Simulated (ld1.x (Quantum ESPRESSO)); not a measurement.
## Pseudopotential generation for francium: TM, PBEsol, scalar-relativistic.

Input for ld1.x (Quantum ESPRESSO) 7.5:

```
&input
   title='Fr', zed=87., rel=1, dft='PBESOL', iswitch=3,
   config='[Rn] 6d-2 7s1 7p0',
   nld=3, rlderiv=2.85, eminld=-4.0, emaxld=5.0, deld=0.02
 /
 &inputp
   pseudotype=2, tm=.true., lloc=-2, rcloc=1.70,
   nlcc=.true., rcore=1.65,
   file_pseudopw='Fr.UPF', file_wfcaegen='ae.wfc', file_wfcncgen='nc.wfc', file_beta='beta', file_chi='chi'
 /
3
6S  1  0   2.00   0.00  2.10  2.10  0.0
6P  2  1   6.00   0.00  2.60  2.60  0.0
6D  3  2  -2.00   0.10  2.40  2.40  0.0
 &test
   configts(1)='6s2 6p6 7s1 7p0'
 /
```

Command:

```bash
ld1.x < Fr.in > Fr.out
```

Output (shortened: banner, matrices, multipoles, cross overlaps and the repeated all-electron block are left out):

```
Program LD1 v.7.5
     --------------------------- All-electron run ----------------------------

     Fr
     scalar relativistic calculation

     atomic number is 87.00
     dft =PBESOL   lsd =0 sic =0 latt =0  beta=0.20 tr2=1.0E-14
     Exchange-correlation= PBESOL
                           (   1   4  10   8   0   0   0)
     mesh =1287 r(mesh) = 100.39294 a.u. xmin = -7.00 dx = 0.01250
     1 Ry =  13.60569312 eV, c = 137.03599908

     n l     nl                  e(Ry)          e(Ha)          e(eV)
     1 0     1S 1( 2.00)     -7451.7840     -3725.8920   -101386.6864
     2 0     2S 1( 2.00)     -1363.2261      -681.6130    -18547.6355
     2 1     2P 1( 6.00)     -1151.9427      -575.9714    -15672.9794
     3 0     3S 1( 2.00)      -336.2541      -168.1271     -4574.9704
     3 1     3P 1( 6.00)      -276.7403      -138.3701     -3765.2434
     4 0     4S 1( 2.00)       -81.3250       -40.6625     -1106.4828
     4 1     4P 1( 6.00)       -61.8541       -30.9270      -841.5672
     3 2     3D 1(10.00)      -220.7586      -110.3793     -3003.5732
     5 0     5S 1( 2.00)       -16.3012        -8.1506      -221.7893
     5 1     5P 1( 6.00)       -10.5473        -5.2736      -143.5033
     4 2     4D 1(10.00)       -40.8050       -20.4025      -555.1806
     6 0     6S 1( 2.00)        -2.0971        -1.0486       -28.5326
     5 2     5D 1(10.00)        -4.2346        -2.1173       -57.6147
     4 3     4F 1(14.00)       -17.9501        -8.9751      -244.2237
     6 1     6P 1( 6.00)        -0.8999        -0.4500       -12.2441
     7 0     7S 1( 1.00)        -0.1595        -0.0797        -2.1695
     7 1     7P 1( 0.00)        -0.0427        -0.0213        -0.5806

     final scf error:  6.4E-15 reached in  26 iterations

     Etot =  -48504.842411 Ry,  -24252.421205 Ha, -659942.000817 eV

     Ekin =   55887.821565 Ry,   27943.910782 Ha,  760392.549519 eV
     Encl = -121898.594603 Ry,  -60949.297302 Ha,-1658514.870294 eV
     Eh   =   18349.376926 Ry,    9174.688463 Ha,  249655.991458 eV
     Exc  =    -843.446298 Ry,    -421.723149 Ha,  -11475.671500 eV

     normalization and overlap integrals

     s(1S/1S) =  1.000000  <r> =   0.0148  <r2> =    0.0003  r(max) =   0.0090
     s(2S/2S) =  1.000000  <r> =   0.0622  <r2> =    0.0046  r(max) =   0.0528
     s(2P/2P) =  1.000000  <r> =   0.0572  <r2> =    0.0040  r(max) =   0.0443
     s(3S/3S) =  1.000000  <r> =   0.1605  <r2> =    0.0295  r(max) =   0.1491
     s(3P/3P) =  1.000000  <r> =   0.1635  <r2> =    0.0310  r(max) =   0.1491
     s(4S/4S) =  1.000000  <r> =   0.3502  <r2> =    0.1383  r(max) =   0.3317
     s(4P/4P) =  1.000000  <r> =   0.3752  <r2> =    0.1598  r(max) =   0.3531
     s(3D/3D) =  1.000000  <r> =   0.1484  <r2> =    0.0258  r(max) =   0.1220
     s(5S/5S) =  1.000000  <r> =   0.7495  <r2> =    0.6281  r(max) =   0.7023
     s(5P/5P) =  1.000000  <r> =   0.8475  <r2> =    0.8071  r(max) =   0.7859
     s(4D/4D) =  1.000000  <r> =   0.3915  <r2> =    0.1765  r(max) =   0.3576
     s(6S/6S) =  1.000000  <r> =   1.7607  <r2> =    3.4774  r(max) =   1.5826
     s(5D/5D) =  1.000000  <r> =   1.0345  <r2> =    1.2223  r(max) =   0.9018
     s(4F/4F) =  1.000000  <r> =   0.3972  <r2> =    0.1864  r(max) =   0.3156
     s(6P/6P) =  1.000000  <r> =   2.2575  <r2> =    5.7904  r(max) =   1.9330
     s(7S/7S) =  1.000000  <r> =   5.4863  <r2> =   34.3254  r(max) =   4.5795
     s(7P/7P) =  1.000000  <r> =   8.4940  <r2> =   83.0219  r(max) =   6.9178

     ------------------------ End of All-electron run ------------------------

     --------------------- Generating NC pseudopotential ---------------------

      Generating local potential from pseudized AE potential:
      Matching radius rcloc =   1.7000
      Enforcing V''(0)=0 (lloc=-2)

      Local pseudo, rcloc= 1.706 Estimated cut-off energy=    10.96 Ry

      Computing core charge for nlcc:

       r > 1.66 : true rho core
       r < 1.66 : rho core = a sin(br)/r    a=   4.07  b=   1.66

      Integrated core pseudo-charge :   5.98

      Wfc   6S  rcut= 2.084  Using Troullier-Martins method

      Wfc   6P  rcut= 2.609  Using Troullier-Martins method

      Wfc   6D  rcut= 2.421  Using Troullier-Martins method

     ------------------- End of pseudopotential generation -------------------

     Computing logarithmic derivative in   2.86584
     Computing logarithmic derivative in   2.86584
     Computing the partial wave expansion
     R is outside the sphere for l=    0 j= 0.00
     R is outside the sphere for l=    1 j= 0.00
     R is outside the sphere for l=    2 j= 0.00

     ---------------------- Testing the pseudopotential ----------------------

     Fr
     scalar relativistic calculation

     atomic number is 87.00   valence charge is  9.00
     dft =PBESOL   lsd =0 sic =0 latt =0  beta=0.20 tr2=1.0E-14
     mesh =1287 r(mesh) = 100.39294 xmin = -7.00 dx = 0.01250

     n l     nl             e AE (Ry)        e PS (Ry)    De AE-PS (Ry)
     1 0     6S   1( 2.00)       -2.09711       -2.09712        0.00001
     2 1     6P   1( 6.00)       -0.89992       -0.89992        0.00000
     2 0     7S   1( 1.00)       -0.15946       -0.17229        0.01283  !
     3 1     7P   1( 0.00)       -0.04267       -0.04325        0.00057

     eps = 2.8E-15  iter = 17

     Etot =  -48504.842411 Ry,  -24252.421205 Ha, -659942.000817 eV
     Etotps =   -44.476327 Ry,     -22.238163 Ha,    -605.131250 eV

     Ekin =       8.894039 Ry,       4.447019 Ha,     121.009562 eV
     Encl =     -79.276744 Ry,     -39.638372 Ha,   -1078.615057 eV
     Ehrt =      30.725753 Ry,      15.362876 Ha,     418.045162 eV
     Ecxc =     -12.652647 Ry,      -6.326324 Ha,    -172.148037 eV
     (Ecc =      -5.234954 Ry,      -2.617477 Ha,     -71.225180 eV)
     Epseu=       7.833274 Ry,       3.916637 Ha,     106.577121 eV

     ---------------------- End of pseudopotential test ----------------------
```

ld1.x takes every shell without a wave as core, so the model core holds the 7s electrons as well and exchange and correlation see them twice. This cancels in the reference configuration, but the file is broken for other ones, and its errors say nothing about a proper core correction.

Generation and configuration tests took about 2.4 s on one core of a shared server CPU.

Transferability test of the new file with ld1.x, input:

```
&input
   title='Fr', zed=87., rel=1, dft='PBESOL', iswitch=2,
   config='[Rn] 6d-2 7s1 7p0'
 /
 &test
   file_pseudo='Fr.UPF', nconf=6,
   configts(1)='6s2 6p6 7s1 7p0',
   configts(2)='6s2 6p6 7s0 7p0',
   configts(3)='6s2 6p6 7s0.5 7p0',
   configts(4)='6s2 6p6 7s0 7p1',
   configts(5)='6s1 6p6 7s1 7p0',
   configts(6)='6s2 6p5 7s1 7p0'
 /
```

```bash
ld1.x < Fr.test.in > Fr.test.out
```

Pseudopotential blocks of its output, shortened (energy terms left out):

```
     ---------------------- Testing the pseudopotential ----------------------

     n l     nl             e AE (Ry)        e PS (Ry)    De AE-PS (Ry)
     1 0     6S   1( 2.00)       -2.09711       -2.09712        0.00001
     2 1     6P   1( 6.00)       -0.89992       -0.89992        0.00000
     2 0     7S   1( 1.00)       -0.15946       -0.17229        0.01283  !
     3 1     7P   1( 0.00)       -0.04267       -0.04325        0.00057

     eps = 9.8E-15  iter = 12

     Etot =  -48504.842411 Ry,  -24252.421205 Ha, -659942.000822 eV
     Etotps =   -44.476326 Ry,     -22.238163 Ha,    -605.131246 eV

     ---------------------- End of pseudopotential test ----------------------

          ---------------------- Testing the pseudopotential ----------------------

     n l     nl             e AE (Ry)        e PS (Ry)    De AE-PS (Ry)
     1 0     6S   1( 2.00)       -2.48527       -2.51370        0.02843  !
     2 1     6P   1( 6.00)       -1.28238       -1.30725        0.02488  !
     2 0     7S   1( 0.00)       -0.42902       -0.48784        0.05882  !
     3 1     7P   1( 0.00)       -0.23934       -0.12232       -0.11703  !

     eps = 7.8E-15  iter = 10

     Etot =  -48504.550557 Ry,  -24252.275278 Ha, -659938.029943 eV
     Etotps =   -44.151136 Ry,     -22.075568 Ha,    -600.706803 eV
     dEtot_ae =       0.291854 Ry
     dEtot_ps =       0.325191 Ry,   Delta E=      -0.033336 Ry

     ---------------------- End of pseudopotential test ----------------------

          ---------------------- Testing the pseudopotential ----------------------

     n l     nl             e AE (Ry)        e PS (Ry)    De AE-PS (Ry)
     1 0     6S   1( 2.00)       -2.27944       -2.29243        0.01299  !
     2 1     6P   1( 6.00)       -1.08030       -1.09188        0.01158  !
     2 0     7S   1( 0.50)       -0.28960       -0.32279        0.03319  !
     3 1     7P   1( 0.00)       -0.14168       -0.04501       -0.09666  !

     eps = 5.9E-15  iter = 14

     Etot =  -48504.730647 Ry,  -24252.365323 Ha, -659940.480193 eV
     Etotps =   -44.353233 Ry,     -22.176616 Ha,    -603.456473 eV
     dEtot_ae =       0.111764 Ry
     dEtot_ps =       0.123094 Ry,   Delta E=      -0.011329 Ry

     ---------------------- End of pseudopotential test ----------------------

          ---------------------- Testing the pseudopotential ----------------------

     n l     nl             e AE (Ry)        e PS (Ry)    De AE-PS (Ry)
     1 0     6S   1( 2.00)       -2.20857       -2.22100        0.01243  !
     2 1     6P   1( 6.00)       -1.00748       -1.01671        0.00923  !
     2 0     7S   1( 0.00)       -0.21189       -0.23631        0.02443  !
     3 1     7P   1( 1.00)       -0.09239       -0.09018       -0.00221

     eps = 4.4E-15  iter = 23

     Etot =  -48504.725356 Ry,  -24252.362678 Ha, -659940.408214 eV
     Etotps =   -44.339110 Ry,     -22.169555 Ha,    -603.264325 eV
     dEtot_ae =       0.117055 Ry
     dEtot_ps =       0.137216 Ry,   Delta E=      -0.020162 Ry

     ---------------------- End of pseudopotential test ----------------------

          ---------------------- Testing the pseudopotential ----------------------

     n l     nl             e AE (Ry)        e PS (Ry)    De AE-PS (Ry)
     1 0     6S   1( 1.00)       -2.82926       -2.79909       -0.03017  !
     2 1     6P   1( 6.00)       -1.56464       -1.54334       -0.02130  !
     2 0     7S   1( 1.00)       -0.55665       -0.59781        0.04116  !
     3 1     7P   1( 0.00)       -0.33497       -0.34394        0.00897  !

     eps = 3.7E-15  iter = 24

     Etot =  -48502.388298 Ry,  -24251.194149 Ha, -659908.610918 eV
     Etotps =   -42.033612 Ry,     -21.016806 Ha,    -571.896430 eV
     dEtot_ae =       2.454113 Ry
     dEtot_ps =       2.442714 Ry,   Delta E=       0.011399 Ry

     ---------------------- End of pseudopotential test ----------------------

          ---------------------- Testing the pseudopotential ----------------------

     n l     nl             e AE (Ry)        e PS (Ry)    De AE-PS (Ry)
     1 0     6S   1( 2.00)       -2.76041       -2.74194       -0.01847  !
     2 1     6P   1( 5.00)       -1.51533       -1.50385       -0.01148  !
     2 0     7S   1( 1.00)       -0.54937       -0.58480        0.03544  !
     3 1     7P   1( 0.00)       -0.33281       -0.34284        0.01003  !

     eps = 1.3E-15  iter = 30

     Etot =  -48503.642992 Ry,  -24251.821496 Ha, -659925.681890 eV
     Etotps =   -43.280636 Ry,     -21.640318 Ha,    -588.863053 eV
     dEtot_ae =       1.199419 Ry
     dEtot_ps =       1.195690 Ry,   Delta E=       0.003729 Ry

     ---------------------- End of pseudopotential test ----------------------
```
